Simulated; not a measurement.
The numbers below are computed, except where a source is named.
Species: Bk2+. Configuration: [Rn] 5f9 (the NIST ground configuration).

Code: a radial shooting solver on a logarithmic mesh with Libxc functionals. Model: scalar-relativistic Kohn-Sham, PBE, spin-polarised, spherical densities, finite nucleus; open shells are filled with parallel spins first (spin-orbit coupling, left out, can overturn this in heavy ions); Fermi nuclear charge, rms radius 5.82 fm (estimated from 0.836 A^(1/3) + 0.57 fm).

Energy parts (eV):
part                       energy
total                  -872058.54
kinetic                1048730.15
electron-nucleus      -2227586.19
Hartree                 320938.31
exchange-correlation    -14140.82

Orbitals (lengths in bohr, moments of r in powers of bohr; <r^-3> diverges for s and p1/2):
orbital	occ.	eigenvalue (eV)	<r^-3>	<r^4>	<1/r>	<r>
1s up	1	-132072.0	-	1.471e-07	135.3	0.01260
1s down	1	-132072.0	-	1.471e-07	135.3	0.01260
2s up	1	-25220.71	-	0.00001960	31.93	0.05284
2s down	1	-25220.69	-	0.00001960	31.93	0.05284
2p up	3	-20554.31	59690	0.00001887	25.86	0.04999
2p down	3	-20554.29	59690	0.00001887	25.86	0.04999
3s up	1	-6485.348	-	0.0006891	11.71	0.1365
3s down	1	-6484.751	-	0.0006890	11.71	0.1365
3p up	3	-5205.609	14780	0.0008569	10.02	0.1419
3p down	3	-5204.977	14790	0.0008568	10.02	0.1419
3d up	5	-4181.857	1561	0.0006666	9.236	0.1295
3d down	5	-4181.361	1561	0.0006665	9.237	0.1295
4s up	1	-1712.229	-	0.01354	5.128	0.2939
4s down	1	-1711.850	-	0.01354	5.128	0.2939
4p up	3	-1294.907	3999	0.01932	4.448	0.3188
4p down	3	-1294.595	3998	0.01931	4.448	0.3188
4d up	5	-905.3434	389.0	0.02389	4.016	0.3298
4d down	5	-904.9953	388.9	0.02387	4.016	0.3298
4f up	7	-504.0123	88.89	0.02529	3.677	0.3215
4f down	7	-503.4463	88.87	0.02523	3.677	0.3214
5s up	1	-399.2856	-	0.2289	2.351	0.6019
5s down	1	-397.4375	-	0.2272	2.357	0.6008
5p up	3	-267.2516	999.2	0.3840	2.010	0.6805
5p down	3	-264.8516	1006	0.3809	2.016	0.6790
5d up	5	-136.5301	80.75	0.7574	1.682	0.7903
5d down	5	-133.6635	81.42	0.7538	1.687	0.7886
5f up	7	-18.7501	8.944	7.232	1.109	1.209
5f down	2	-15.9713	8.674	9.159	1.088	1.249
6s up	1	-69.5084	-	5.553	0.9986	1.326
6s down	1	-66.8361	-	5.762	0.9896	1.336
6p up	3	-38.6302	153.2	14.53	0.7764	1.662
6p down	3	-36.6948	146.1	15.60	0.7628	1.687

The highest occupied level is 5f down at -15.971 eV. The electron density at the nucleus is 1.055e+07 e/bohr^3 (large components only). For comparison, the ionisation energy in NIST's Atomic Spectra Database is 21.6 eV (semi-empirical). In exact Kohn-Sham theory the highest level is minus the ionisation energy, but local and semilocal functionals leave it too shallow, through self-interaction and a potential that decays too fast; potentials with the right tail come closer. Summed over all electrons, <r^2> = 54.68 bohr^2, which gives a Langevin (diamagnetic) susceptibility term of -43.3 x 10^-6 cm^3/mol. Spin moment in Bohr magnetons: 5. The spin density at the nucleus is -15.51 e/bohr^3 (1s 0.03, 2s -2.42, 3s -18.41, 4s 17.62, 5s -66.83, 6s 54.49). The density falls to 0.001 e/bohr^3 at r = 3.61 bohr.

Cost: the run behind this took 0.47 s of wall time on one thread (processor not recorded).
